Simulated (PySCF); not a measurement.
HNSi, SMILES N#[SiH]. Heavy atoms are numbered as in [SiH:2]#[N:3]. Hydrogens are named by the atom that carries them.

Geometry optimised at B3LYP-D3(BJ)/def2-TZVPD.

Level of theory: CAM-B3LYP/def2-TZVPD run with PySCF.

Mulliken values depend strongly on the basis, most of all with diffuse functions as here. Atomic charges (e), one atom of each kind:

| atom | meta-Löwdin | Mulliken | IAO |
|---|---|---|---|
| H on Si2 | -0.01 | 0.04 | -0.05 |
| Si2 (SiH) | 0.53 | 0.17 | 0.64 |
| N3 | -0.52 | -0.21 | -0.59 |
